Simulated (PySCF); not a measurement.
# Does the structure fit the spectrum?

A compound C6H11ClSi gives the data below (simulated from a calculation) and was assigned the structure `C=C1CCCC[Si@@H]1Cl`.

13C{1H} NMR (computed): δ 157.4 (CH), 151.9 (C), 135.9 (CH2), 131.3 (CH), 25.5 (CH3), 25.1 (CH3).

1H NMR (400 MHz, computed): δ 6.94 (m, 1H), 6.15 (br s, 1H), 5.72 (m, 1H), 5.70 (m, 1H), 5.66 (br s, 1H), 2.13 (s, 3H), 1.83 (d, 3H).

Level of theory: PBE0/pcSseg-1 with gauge-including orbitals, geometry from GFN2-xTB, in PySCF 2.14.0 with density-fitted response routines (gas phase, fast rotation and ring inversion assumed for equivalent nuclei, non-relativistic, one computed conformer).

δ = σ(ref) − σ, references computed at the same level: 1H, 13C against TMS.

Question: Compare with the shifts computed for the proposed structure, pairing carbons in order of shift.

Answer: Atoms are numbered as in `[CH2:1]=[C:2]1[CH2:3][CH2:4][CH2:5][CH2:6][Si@@H:7]1[Cl:8]`; H(Xn) means a hydrogen on atom n.

| atom | computed for proposal | given list | difference |
| --- | --- | --- | --- |
| C2 | 156.4 | 157.4 | -1.0 |
| C1 | 133.7 | 151.9 | -18.2 |
| C3 | 44.4 | 135.9 | -91.5 |
| C4 | 34.4 | 131.3 | -96.9 |
| C5 | 29.0 | 25.5 | +3.5 |
| C6 | 22.0 | 25.1 | -3.1 |

The rms difference is 55.0 ppm and the largest -96.9 ppm at C4 (sp3 CH2 in a ring). The carbon types in order of shift don't match either: C, CH2, CH2, CH2, CH2, CH2 for the proposal against CH, C, CH2, CH, CH3, CH3 in the data. The proposal doesn't fit.

Question: Which isomer fits?

Answer: `C=C(C)[Si@H](Cl)/C=C\C`.

Carbon types of the structure: 1 × C, 2 × CH, 1 × CH2, 2 × CH3, leaving 1 H on heteroatoms. δC 157.4, 131.3: alkene CH; an sp2 carbon of a C=C bond. δC 151.9: fully substituted alkene carbon; the olefinic region. δC 135.9: terminal =CH2 carbon; an sp2 carbon of a C=C bond. δH 6.15, 5.66: hydrogen on a terminal =CH2 carbon; a vinylic proton, deshielded by the sp2 carbon and the C=C anisotropy.

The data come from this structure; uniqueness wasn't tested.

Shifts are as computed. Against solution values, carbons near 30 ppm lie about +3 ppm off and those near 130 ppm about +5 ppm. Of 1211 compounds with measured shifts, 218 miss one by over three times the rms of a fit or turn the order of signals round; such compounds aren't used in these exercises. Multiplicities follow the n + 1 count of equivalent neighbours, as no J values were calculated; m marks all less simple cases, F and P coupling included.

Time and hardware: of two timed runs behind this (PBE0/pcSseg-1 NMR shielding; inputs of 19 atoms), the shorter needed 61 s of wall time and the longer 86 s, on one thread of Arm Neoverse N1. The hosts were shared with other jobs.
